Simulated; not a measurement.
Results of a calculation; reference values are marked as such.
Initial-state core-level shifts of the bohrium ion Bh2+ when its valence configuration changes from [Rn] 5f14 6d4 7s1. Code: a radial shooting solver on a logarithmic mesh with Libxc functionals. Model: scalar-relativistic Kohn-Sham, PBE, spin-polarised, spherical densities, point nucleus; open shells are filled with parallel spins first (spin-orbit coupling, left out, can overturn this in heavy ions). Shifts are changes of the shell-averaged eigenvalues in eV (positive: less bound).

valence	3p	3d	4d	4f
5f14 6d4.5 7s0.5	+1.016	+1.021	+1.009	+1.008
5f12 6d4 7s1 7p2	-25.671	-25.653	-25.100	-25.275
5f13 6d5 7s1	-8.409	-8.389	-8.169	-8.254
5f14 6d5	+2.011	+2.021	+1.998	+1.995
5f13 6d5 7p1	-10.383	-10.362	-10.148	-10.234
5f14 6d3 7s2	-2.227	-2.236	-2.209	-2.207
5f13 6d4 7s1 7p1	-12.608	-12.599	-12.352	-12.435
5f14 6d2 7s1 7p2	-8.187	-8.208	-8.157	-8.150
5f13 6d6	-6.558	-6.528	-6.331	-6.419

Timing: 10 timed runs behind this needed 0.51 to 0.56 s of wall time each (median 0.53 s), on one thread (processor not recorded).
